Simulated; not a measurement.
Reactions of C3H5NO (`CC(O)C#N`).

Computed with an electronic-structure code on PBE0-D4/def2-TZVP structures; ΔE is electronic, products minus reactants. CCSD(T)/CBS is the MP2 limit (def2-TZVPP, def2-QZVPP) plus CCSD(T) − MP2 in def2-TZVPP, frozen cores. This one scheme is used for every species, atoms too. Open shells (•) are unrestricted, without spin–orbit coupling. Spin–orbit coupling would lower the free atoms: a little for C, O. One conformer a species, not always the lowest.

(1) Order these by ΔE at CCSD(T)/CBS, lowest first. (An estimate is asked.)
A. `CC(O)C#N` + H₂ → `CCC#N` + H₂O
B. `CC(O)C#N` + `O[SiH3]` → `N#CO[SiH3]` + `CCO`
C. `CC(O)C#N` + H₂S → `N#CC(O)S` + CH₄
D. `CC(O)C#N` → `C=C(O)C=N`
E. `CC(O)C#N` → `NCC=C=O`
F. `CC(O)C#N` → 3 C• + 5 H• + N• + O•
G. `CC(O)C#N` → `COC=C=N`
H. `CC(O)C#N` + `CC` → `CCC(C)C#N` + H₂O

Largest T1 diagnostic: 0.014, for `NCC=C=O`.

## Answers

(1) A (-26.9 kcal/mol), H (-14.7 kcal/mol), C (+4.6 kcal/mol), D (+7.3 kcal/mol), E (+15.7 kcal/mol), B (+17.9 kcal/mol), G (+43.5 kcal/mol), F (+1005.1 kcal/mol).

Wall-clock times of runs on species here: PBE0-D4/def2-TZVP vibrational analysis (15 runs), 0.15 s to 4.7 min each. They ran on 2 to 4 threads of various AMD EPYC and Arm Neoverse processors (where recorded), plus one NVIDIA H100 GPU for one of the runs. Some shared hosts and GPUs; development build.
